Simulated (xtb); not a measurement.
As13In13H30 nanodot (charge 0, multiplicity 1), GFN2-xTB (xtb). The run did not converge; its last values are not results.

```
xtb start.xyz --ohess tight --gfn 2 --chrg 0 --uhf 0 --iterations 400

# start.xyz
56

In    -0.764600    -0.764600    -0.764600
As     0.750400     0.750400     0.750400
As    -2.279600    -2.279600     0.750400
As    -2.279600     0.750400    -2.279600
In    -0.764600     2.265400     2.265400
As     0.750400    -2.279600    -2.279600
In     2.265400    -0.764600     2.265400
In     2.265400     2.265400    -0.764600
In    -3.794600    -0.764600     2.265400
In    -3.794600     2.265400    -0.764600
As    -2.279600     0.750400     3.780400
As    -2.279600     3.780400     0.750400
In    -0.764600    -3.794600     2.265400
In    -0.764600     2.265400    -3.794600
As     0.750400    -2.279600     3.780400
As     0.750400     3.780400    -2.279600
In     2.265400    -3.794600    -0.764600
In     2.265400    -0.764600    -3.794600
As     3.780400    -2.279600     0.750400
As     3.780400     0.750400    -2.279600
As    -5.309600     0.750400     0.750400
In    -0.764600    -0.764600     5.295400
In    -0.764600     5.295400    -0.764600
As     0.750400    -5.309600     0.750400
As     0.750400     0.750400    -5.309600
In     5.295400    -0.764600    -0.764600
H     -3.168700    -3.168700    -0.138700
H     -3.168700    -0.138700    -3.168700
H      0.257300     3.287300     3.287300
H     -0.138700    -3.168700    -3.168700
H      3.287300     0.257300     3.287300
H      3.287300     3.287300     0.257300
H     -4.816500    -1.786500     3.287300
H     -4.816500     3.287300    -1.786500
H     -3.168700     1.639500     4.669500
H     -3.168700     4.669500     1.639500
H     -1.786500    -4.816500     3.287300
H     -1.786500     3.287300    -4.816500
H      1.639500    -3.168700     4.669500
H      1.639500     4.669500    -3.168700
H      3.287300    -4.816500    -1.786500
H      3.287300    -1.786500    -4.816500
H      4.669500    -3.168700     1.639500
H      4.669500     1.639500    -3.168700
H     -6.198700    -0.138700    -0.138700
H     -6.198700     1.639500     1.639500
H      0.257300     0.257300     6.317300
H     -1.786500    -1.786500     6.317300
H      0.257300     6.317300     0.257300
H     -1.786500     6.317300    -1.786500
H     -0.138700    -6.198700    -0.138700
H      1.639500    -6.198700     1.639500
H     -0.138700    -0.138700    -6.198700
H      1.639500     1.639500    -6.198700
H      6.317300     0.257300     0.257300
H      6.317300    -1.786500    -1.786500
```

The last lines of the output:

```
        66        2.0000           -0.3843443             -10.4585
        67        2.0000           -0.3843416             -10.4585 (HOMO)
        68                         -0.2618385              -7.1250 (LUMO)
        69                         -0.2521966              -6.8626
        70                         -0.2509368              -6.8283
        71                         -0.2509350              -6.8283
        72                         -0.2480321              -6.7493
       ...                                ...                  ...
       264                          7.6572961             208.3656
      -------------------------------------------------------------
                  HL-Gap            0.1225031 Eh            3.3335 eV
             Fermi-level           -0.3230900 Eh           -8.7917 eV


         :::::::::::::::::::::::::::::::::::::::::::::::::::::
         ::                     SUMMARY                     ::
         :::::::::::::::::::::::::::::::::::::::::::::::::::::
         :: total energy             -61.851096701712 Eh    ::
         :: gradient norm              0.091247495929 Eh/a0 ::
         :: HOMO-LUMO gap              3.333477782490 eV    ::
         ::.................................................::
         :: SCC energy               -62.010928433014 Eh    ::
         :: -> isotropic ES            0.081427913465 Eh    ::
         :: -> anisotropic ES          0.034130870425 Eh    ::
         :: -> anisotropic XC          0.021577926063 Eh    ::
         :: -> dispersion             -0.146964409582 Eh    ::
         :: repulsion energy           0.159831731302 Eh    ::
         :: add. restraining           0.000000000000 Eh    ::
         :: total charge               0.000000000000 e     ::
         :::::::::::::::::::::::::::::::::::::::::::::::::::::

last geometry written to: xtblast.xyz

########################################################################
[ERROR] Program stopped due to fatal error
-7- Geometry optimization failed
-6- xtb_geoopt: Trying to recover from failed geometry optimization
-5- xtb_geoopt: Geometry optimization did not converge
-4- optimizer_ancopt: Could not relax/optimize structure
-3- optimizer_relax: SCF not converged, aborting...
-2- xtb_calculator_singlepoint: Electronic structure method terminated
-1- scf: Self consistent charge iterator did not converge
########################################################################
```
